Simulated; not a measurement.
`C[SiH2][SiH](C)F` + `FBF` → `C[SiH2]B(F)F` + `C[SiH2]F`  (formal exchange of groups at the Si–Si bond)

Gas-phase electronic energies from the program, PBE0-D4/def2-TZVP geometries. CCSD(T)/CBS is the MP2 limit (def2-TZVPP, def2-QZVPP) plus CCSD(T) − MP2 in def2-TZVPP, frozen cores. This one scheme is used for every species. DFT in def2-TZVPP. B3LYP here is the variant with VWN-RPA as its local correlation; programs differ in this. One conformer a species, not always the lowest.

`C[SiH2][SiH](C)F`:

```xyz
14

C    -2.001    1.577   -0.269
Si   -0.300    0.915   -0.702
Si    0.349   -0.838    0.715
C     1.980   -1.602    0.247
F    -0.789   -1.982    0.657
H    -2.750    0.786   -0.345
H    -2.018    1.963    0.752
H    -2.288    2.386   -0.945
H     0.724    1.995   -0.583
H    -0.272    0.437   -2.115
H     0.399   -0.373    2.132
H     2.225   -2.433    0.912
H     1.963   -1.974   -0.780
H     2.777   -0.857    0.325
```

`FBF`:

Z-matrix (Å, degrees):
```
B
F 1 1.313
F 1 1.313 2 118.1
H 1 1.191 2 121.0 3 180.0
```

`C[SiH2]B(F)F`:

```xyz
10

C    -1.290    0.506    0.579
Si    0.005    0.134   -0.721
B     1.634   -0.794    0.073
F     1.728   -1.078    1.361
F     2.666   -1.149   -0.672
H    -0.882    1.157    1.355
H    -1.633   -0.413    1.058
H    -2.155    1.004    0.136
H    -0.546   -0.751   -1.786
H     0.473    1.384   -1.382
```

`C[SiH2]F`:

Cartesian coordinates in Å:
```
C 0.876 -0.340 0.293
Si -0.767 0.282 -0.295
F -1.473 1.114 0.881
H 0.761 -0.993 1.161
H 1.366 -0.913 -0.500
H 1.534 0.488 0.569
H -0.620 1.197 -1.456
H -1.677 -0.836 -0.652
```

Is it downhill or uphill in electronic energy at CCSD(T)/CBS, and by how much? (An estimate is asked.)

The calculation gave: Uphill: ΔE = +15.5 kJ/mol.

What do these levels give: PBE0-D4, r2SCAN, B3LYP, SCS-MP2/def2-TZVPP, MP2/def2-QZVPP, SCS-MP2/def2-QZVPP? (Best estimate.)

Computed: PBE0-D4 19.3, r2SCAN 14.9, B3LYP 11.7, SCS-MP2/def2-TZVPP 13.5, MP2/def2-QZVPP 16.5, SCS-MP2/def2-QZVPP 14.2 kJ/mol.

Largest T1 diagnostic among the species: 0.013.

In def2-TZVPP, CCSD(T) changes the Hartree–Fock value by +4.4 kJ/mol (the triples alone add +0.9 kJ/mol) and MP2 changes it by +5.9 kJ/mol. The D4 term adds +5.4 kJ/mol with B3LYP and +3.3 kJ/mol with PBE0; it sums over pairs of atoms, weighted by their polarisabilities, and B3LYP, whose exchange is more repulsive, gets the larger term.

Wall times of runs on species here (4 to 14 atoms): PBE0-D4/def2-TZVPP single point (4 runs), 0.6 to 2.1 s each on 2 to 4 threads; PBE0-D4/def2-TZVP relaxation (4 runs), 5.5 to 34 s each on 2 to 4 threads; MP2/def2-QZVPP single point (3 runs), 11 to 14 s each on 2 to 4 threads; CCSD(T)/def2-TZVPP single point (4 runs), 1.9 s to 4.3 min each on 2 to 4 threads, plus one NVIDIA H100 GPU for one of the runs; CCSD(T)/def2-QZVPP single point, 46 s on 2 threads; PBE0-D4/def2-TZVP vibrational analysis (3 runs), 14 s to 1.8 min each on 2 to 4 threads. They ran on various AMD EPYC and Arm Neoverse processors (where recorded). Some hosts and some GPUs were shared, so the times are rough. The program was a development build.
